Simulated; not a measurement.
Ionisation ladder of actinium, from Ac LXVII to Ac LXXXVIII. Each ion is in the ground configuration listed by NIST, and IE = E(next ion) - E(this ion). Method: scalar-relativistic Kohn-Sham, PBEsol, spin-polarised, spherical densities, finite nucleus; open shells are filled with parallel spins first (spin-orbit coupling, left out, can overturn this in heavy ions); Fermi nuclear charge, rms radius 5.6697 fm; computed with a radial shooting solver on a logarithmic mesh with Libxc functionals.

| species | configuration | E (hartree) | IE, Delta-SCF (eV) | -e(HOMO) (eV) | HOMO | <r> HOMO (bohr) | IE, NIST (eV) | kind | error (eV) |
|---|---|---|---|---|---|---|---|---|---|
| Ac LXVII | [Ar] 3d5 | -21168.6245 | 7699.9 | 7619.4 | 3d up | 0.135 | 7600 | theory | +99.9 |
| Ac LXVIII | [Ar] 3d4 | -20885.6582 | 7870.0 | 7789.1 | 3d up | 0.134 | 7950 | theory | -80.0 |
| Ac LXIX | [Ar] 3d3 | -20596.4392 | 8041.0 | 7959.7 | 3d up | 0.133 | 8120 | theory | -79.0 |
| Ac LXX | [Ar] 3d2 | -20300.9365 | 8212.7 | 8131.0 | 3d up | 0.133 | 8310 | theory | -97.3 |
| Ac LXXI | [Ar] 3d1 | -19999.1259 | 8384.7 | 8302.9 | 3d up | 0.132 | 8480 | theory | -95.3 |
| Ac LXXII | [Ar] | -19690.9936 | 9212.6 | 9142.7 | 3p | 0.147 | 8970 | theory | +242.6 |
| Ac LXXIII | [Ne] 3s2 3p5 | -19352.4364 | 9364.5 | 9295.0 | 3p down | 0.147 | 9120 | theory | +244.5 |
| Ac LXXIV | [Ne] 3s2 3p4 | -19008.2976 | 9513.6 | 9445.6 | 3p down | 0.146 | 9290 | theory | +223.6 |
| Ac LXXV | [Ne] 3s2 3p3 | -18658.6783 | 9710.3 | 9637.9 | 3p up | 0.145 | 9440 | theory | +270.3 |
| Ac LXXVI | [Ne] 3s2 3p2 | -18301.8326 | 9865.1 | 9793.2 | 3p up | 0.145 | 10480 | theory | -614.9 |
| Ac LXXVII | [Ne] 3s2 3p1 | -17939.2975 | 10017.0 | 9946.6 | 3p up | 0.144 | 10660 | theory | -643.0 |
| Ac LXXVIII | [Ne] 3s2 | -17571.1779 | 11063.2 | 10997.4 | 3s | 0.144 | 11030 | theory | +33.2 |
| Ac LXXIX | [Ne] 3s1 | -17164.6125 | 11233.5 | 11166.8 | 3s up | 0.143 | 11200 | theory | +33.5 |
| Ac LXXX | [Ne] | -16751.7902 | 24379 | 24186 | 2p | 0.0546 | 23480 | theory | +899.2 |
| Ac LXXXI | [He] 2s2 2p5 | -15855.8695 | 24792 | 24599 | 2p down | 0.0543 | 23890 | theory | +901.5 |
| Ac LXXXII | [He] 2s2 2p4 | -14944.7987 | 25196 | 25008 | 2p down | 0.0541 | 24340 | theory | +855.5 |
| Ac LXXXIII | [He] 2s2 2p3 | -14018.8801 | 25742 | 25541 | 2p up | 0.0537 | 24760 | theory | +982.5 |
| Ac LXXXIV | [He] 2s2 2p2 | -13072.8615 | 26165 | 25965 | 2p up | 0.0535 | 28610 | theory | -2444.9 |
| Ac LXXXV | [He] 2s2 2p1 | -12111.3100 | 26579 | 26384 | 2p up | 0.0532 | 29160 | theory | -2580.7 |
| Ac LXXXVI | [He] 2s2 | -11134.5391 | 29936 | 29777 | 2s | 0.0581 | 29850 | theory | +86.0 |
| Ac LXXXVII | [He] 2s1 | -10034.4100 | 30367 | 30203 | 2s up | 0.0579 | 30293.1 | theory | +74.0 |
| Ac LXXXVIII | [He] | -8918.4394 | 120426 | 119763 | 1s | 0.0143 | 119946 | theory | +480.1 |

Reference values: NIST Atomic Spectra Database (exp. = measured, semi-emp. = semi-empirical, theory = theoretical value adopted there). Errors are taken from the NIST values before rounding. The ionisation energy per charge of the ion left behind rises most, in proportion, at Ac LXXXVIII ([He]), from 349.05 to 1368.5 eV. Open shells are spherical and high-spin; term and fine-structure splittings are not resolved. Spin-orbit splitting is averaged out at the scalar-relativistic level.

Cost: 23 timed runs behind this took 0.02 to 0.16 s of wall time each (median 0.08 s), on one thread (processor not recorded).
